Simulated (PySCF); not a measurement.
NO2 (SMILES [O]N=O), doublet, at a GFN2-xTB geometry; MN15/6-31G** (PySCF).

Starting point, a job that works:

The PySCF input:
```python
from pyscf import gto, scf, dft

mol = gto.Mole()
mol.atom = '''
    O     1.09987865   -0.14484153    0.00060239
    N     0.00419222    0.29484101    0.01046273
    O    -1.10354684   -0.11314435   -0.00975728
'''
mol.basis = '6-31g**'
mol.spin = 1
mol.verbose = 4
mol.build()

mf = dft.UKS(mol)
mf.xc = 'mn15'
mf.kernel()
mf.analyze()
```

It converges to -204.84756 Eh.

Edit:
```diff
 mf.xc = 'mn15'
+mf.max_cycles = 200
+mf.conv_tol = 1e-2
 mf.kernel()
```

Predict the outcome of the edited job.

mf.max_cycles is no attribute (max_cycle is), and conv_tol is loose. The run ends without an error and gives nearly the same energy, 26.6 µEh from the correct input's -204.84756 Eh.

Edit:
```diff
 mol.atom = '''
+O     1.09987865   -0.14484153    0.00060239
```

What does the program do after this edit?

The line of atom 1 was pasted twice. The program stops before any SCF cycle: `RuntimeError: Ill geometry`.

Edit:
```diff
 mol.spin = 1
+mol.max_memory = 4
 mol.build()
```

What does the program do after this edit?

max_memory was typed in GB, but PySCF reads MB. The program accepts it and gives the same energy as the correct input, -204.84756 Eh, so here the slip does no harm.

Edit:
```diff
 mol.atom = '''
-    O     1.09987865   -0.14484153    0.00060239
+O     1,09987865   -0.14484153    0.00060239
```

What does the program do after this edit?

A coordinate of atom 1 has a decimal comma. PySCF reads the comma as a separator and, with no input error, puts that O atom at (1, 9987865, -0.14484153) Å, far from the remaining NO. On this geometry the run doesn't converge: `SCF not converged.`.
